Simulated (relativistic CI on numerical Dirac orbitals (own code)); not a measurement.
## Line list: Electric-dipole lines, Ra LII

Method of calculation: Dirac-Coulomb-Breit CI, orbitals from a KLI potential per configuration, QED by a radiative potential, unscaled Slater integrals (own radial code, finite nucleus).

CI space (outside the closed core [Ar] 3d10): 4s2.4p6.4d, 4s2.4p6.4f, 4s2.4p5.4d2, 4s2.4p5.4d.4f, 4s.4p6.4d2, 4s.4p6.4d.4f, 4s2.4p6.5s, 4s2.4p6.5p, 4s2.4p6.5d, 4p6.4d2.4f, 4s2.4p5.4d.5s, 4s2.4p6.5f, 4s.4p6.4f.5s, 4s2.4p5.4d.5p, 4s2.4p6.5g, 4s2.4p5.4d.5d, 4s.4p6.4d.5s, 4p6.4d3, 4p5.4d4, 4p5.4d3.4f, 4p6.4d.4f2, 4p6.4f3, 4p5.4d2.4f2, 4p5.4d.4f3, 4p6.4f2.5s, 4s.4p6.4f2, 4s.4p5.4f3, 4s.4p6.4f.5p, 4s.4p5.4f2.5p, 4p6.4f2.5p. Double excitations out of closed p, d and f shells are left out; levels of such configurations are missing from the list, as are those of other unlisted configurations, and high levels can miss mixing partners. These lack a partner that the ground configuration has and come out too high: 4s2.4p5.4d.5s, 4s2.4p5.4d.5p, 4s2.4p5.4d.5d, 4s2.4p6.5d, 4s2.4p6.5f.

```
λ vac (nm)                      Lower                        Upper   A (s⁻¹)  E lower (10³ cm⁻¹)  E upper (10³ cm⁻¹)
   0.89703      4s2.4p6.4d 2D_3/2 [1]  4s2.4p5.4d.5d 2F°_5/2 [354]  1.95e+13                 0.0             11147.9
   0.89707      4s2.4p6.4d 2D_5/2 [2]  4s2.4p5.4d.5d 2P°_3/2 [387]  2.35e+13               389.3             11536.7
   0.89720      4s2.4p6.4d 2D_5/2 [2]  4s2.4p5.4d.5d 2F°_7/2 [386]  1.58e+13               389.3             11535.1
   0.96794      4s2.4p6.4d 2D_3/2 [1]     4s2.4p6.5f 2F°_5/2 [296]  2.21e+13                 0.0             10331.2
    1.0003      4s2.4p6.4d 2D_5/2 [2]     4s2.4p6.5f 2F°_7/2 [297]  2.60e+13               389.3             10386.1
    1.1465      4s2.4p6.4d 2D_5/2 [2]  4s2.4p5.4d.5s 2F°_7/2 [229]  8.30e+12               389.3              9111.6
    1.1775    4s2.4p6.4f 2F°_5/2 [29]      4s2.4p6.5g 2G_7/2 [344]  2.92e+13              2563.6             11056.3
    2.6026      4s2.4p6.4d 2D_3/2 [1]     4s2.4p5.4d2 2D°_3/2 [36]  9.89e+12                 0.0              3842.4
    2.6268      4s2.4p6.4d 2D_5/2 [2]     4s2.4p5.4d2 2P°_3/2 [59]  6.36e+12               389.3              4196.1
    2.6400      4s2.4p6.4d 2D_5/2 [2]     4s2.4p5.4d2 2F°_7/2 [56]  6.21e+12               389.3              4177.2
    2.6492      4s2.4p6.4d 2D_5/2 [2]     4s2.4p5.4d2 2D°_5/2 [54]  6.94e+12               389.3              4163.9
    2.7838      4s2.4p6.4d 2D_3/2 [1]     4s2.4p5.4d2 4G°_5/2 [34]  1.94e+12                 0.0              3592.2
    3.0999    4s2.4p5.4d2 4D°_3/2 [3]      4s.4p6.4d2 4F_3/2 [122]  2.26e+12              1651.1              4877.0
    3.1208  4s2.4p5.4d2 2H°_11/2 [13]      4s.4p6.4d2 2G_9/2 [130]  2.50e+12              2087.4              5291.7
    3.1372    4s2.4p5.4d2 4G°_9/2 [9]      4s.4p6.4d2 4F_7/2 [127]  2.57e+12              2040.3              5227.9
    3.9007      4s2.4p6.4d 2D_3/2 [1]      4s2.4p6.4f 2F°_5/2 [29]  2.92e+12                 0.0              2563.6
    3.9968    4s2.4p5.4d2 4F°_5/2 [5]    4s2.4p5.4d.4f 2G_7/2 [57]  9.98e+11              1689.2              4191.2
    4.0468    4s2.4p5.4d2 4D°_3/2 [3]    4s2.4p5.4d.4f 4F_5/2 [51]  9.47e+11              1651.1              4122.1
    4.0493    4s2.4p5.4d2 2G°_7/2 [6]    4s2.4p5.4d.4f 4G_9/2 [55]  1.04e+12              1703.0              4172.5
    4.0810   4s2.4p5.4d2 2G°_9/2 [19]  4s2.4p5.4d.4f 4G_11/2 [103]  1.11e+12              2172.4              4622.7
    4.0884  4s2.4p5.4d2 2H°_11/2 [13]   4s2.4p5.4d.4f 4H_13/2 [93]  1.25e+12              2087.4              4533.4
    4.0969    4s2.4p5.4d2 4G°_9/2 [9]   4s2.4p5.4d.4f 2H_11/2 [83]  8.19e+11              2040.3              4481.2
    4.2250      4s2.4p6.4d 2D_3/2 [1]     4s2.4p5.4d2 2P°_1/2 [22]  2.02e+12                 0.0              2366.8
    4.2423      4s2.4p6.4d 2D_5/2 [2]     4s2.4p5.4d2 2D°_5/2 [33]  2.25e+12               389.3              2746.5
    4.2774      4s2.4p6.4d 2D_5/2 [2]     4s2.4p5.4d2 2P°_3/2 [32]  1.69e+12               389.3              2727.1
    4.3323      4s2.4p6.4d 2D_5/2 [2]      4s2.4p6.4f 2F°_7/2 [31]  1.51e+12               389.3              2697.5
    4.3536      4s2.4p6.4d 2D_3/2 [1]     4s2.4p5.4d2 2D°_3/2 [21]  1.50e+12                 0.0              2296.9
    4.4362  4s2.4p5.4d2 4G°_11/2 [23]  4s2.4p5.4d.4f 2I_13/2 [109]  1.19e+12              2428.1              4682.3
    4.5392    4s2.4p6.4f 2F°_5/2 [29]   4s2.4p5.4d.4f 2G_7/2 [117]  2.01e+12              2563.6              4766.7
    4.6209    4s2.4p6.4f 2F°_7/2 [31]   4s2.4p5.4d.4f 2G_9/2 [121]  1.80e+12              2697.5              4861.6
```

Terms are leading LS components. Brackets give the number of a level in order of energy, since labels repeat. The list gives strong lines, with weight on those to low levels, without lines whose two gauges differ by over a factor of 2.5, among the lowest 400 of 8280 levels, so that lines to higher ones, which can be the strongest, are missing. Levels whose partners in the same complex of configurations lie outside the list can be far off, and so can their lines. Rates are taken at the computed energies, electric ones in the length gauge.

At this charge energies of transitions that change n are usually good to better than 1 %, and those within a shell (Δn = 0) to a few per cent.

LS names give the leading component of a level, which can be under half, so a name can repeat, a term be missing and a line seem to break the LS rules.

The calculation behind this took 12 s on one thread of Arm Neoverse V2. The host was shared with other jobs, which can slow a run.
